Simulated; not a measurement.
An input meant for the cluster Ge₃F₅ (charge 0, quartet; with a point charge).

```yaml
crystal:
  periodic: [false, false, false]
  atoms:
    - {symbol: Ge, position_ang: [-1.755699, 0.007752, -0.588949]}
    - {symbol: Ge, position_ang: [0.760635, -1.547915, 1.070519]}
    - {symbol: Ge, position_ang: [0.790425, 0.743411, -0.254576]}
    - {symbol: F, position_ang: [-2.351905, 1.176907, 0.576128]}
    - {symbol: F, position_ang: [-1.168852, -1.202735, 0.881935]}
    - {symbol: F, position_ang: [0.736793, -2.262849, -0.549947]}
    - {symbol: F, position_ang: [1.874045, 0.796370, -1.615839]}
    - {symbol: F, position_ang: [1.114568, 2.289059, 0.480729]}
basis:
  gaussian: {orbitals: def2-TZVP, point_charges: [{charge: -1.00, position_ang: [5.000, -0.615, -0.477]}]}
magnetization: {spin_polarized: true, initial_magnetization: 3}
hamiltonian: {xc: {name: HF}}
correlation: {active_space: {window: {electrons: 2, orbitals: 1}}}
scf: {omitted_lower_state_checks: [starts]}
output: {forces: true}
```

```sh
$ dft run in.yaml --threads 4 --pin off --events-out ev --progress --plain --max-ram 6963MiB
```

(1) Predict how the program answers.

Answers

(1) The input was rejected before any iteration.
```
Error: invalid value for `correlation.active_space`: it starts from restricted Hartree–Fock orbitals; set hamiltonian.xc: hf without magnetization.spin_polarized
```

The run behind this (8 atoms in its input) lasted 0.05 s of wall time on 4 threads of Arm Neoverse V1. The host was shared with other jobs. The program was a development build.
